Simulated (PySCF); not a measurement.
Input for PySCF:
```python
from pyscf import gto, scf, mcscf
import numpy

mol = gto.Mole()
mol.atom = '''
    O    -0.168916   -1.462511    1.246493
    Ge   -0.010615   -0.128703    0.121614
    S    -0.933526   -0.952420   -1.752307
    S    -1.153389    1.618572    1.002769
    S     2.198705    0.326264   -0.097117
    H     0.166768   -1.351032    2.134661
    H    -1.243050   -2.081180   -1.137435
    H    -1.067980    2.359197   -0.093423
    H     2.046638    1.012951   -1.220917
'''
mol.basis = 'sto-3g'
mol.charge = 0
mol.spin = 0
mol.verbose = 4
mol.build()

mf = scf.RHF(mol)
mf.kernel()
mc = mcscf.CASSCF(mf, 5, 4)
mc.fix_spin_(ss=0.0)
mc = mc.state_average_([0.5, 0.5])
mc.kernel()
```

Task: What does this run give for the number of basis functions, SCF-reference Mulliken (on the basis functions themselves) charges in atom order, SCF-reference HOMO-LUMO gap, SCF-reference HOMO energy, total energy of the lowest state?

Result: 
```
Quantity                                                                                                                                                           Result
--------------------------------------------------------------------------------  ---------------------------------------------------------------------------------------
number of basis functions                                                                                                                                              54
SCF-reference Mulliken (on the basis functions themselves) charges in atom order  O1 -0.47, Ge2 0.56, S3 -0.05, S4 -0.06, S5 -0.06, H6 0.18, H7 -0.02, H8 -0.04, H9 -0.04
SCF-reference HOMO-LUMO gap                                                                                                                                      14.54 eV
SCF-reference HOMO energy                                                                                                                                        -7.08 eV
total energy of the lowest state                                                                                                                            -3307.5466 Eh
```
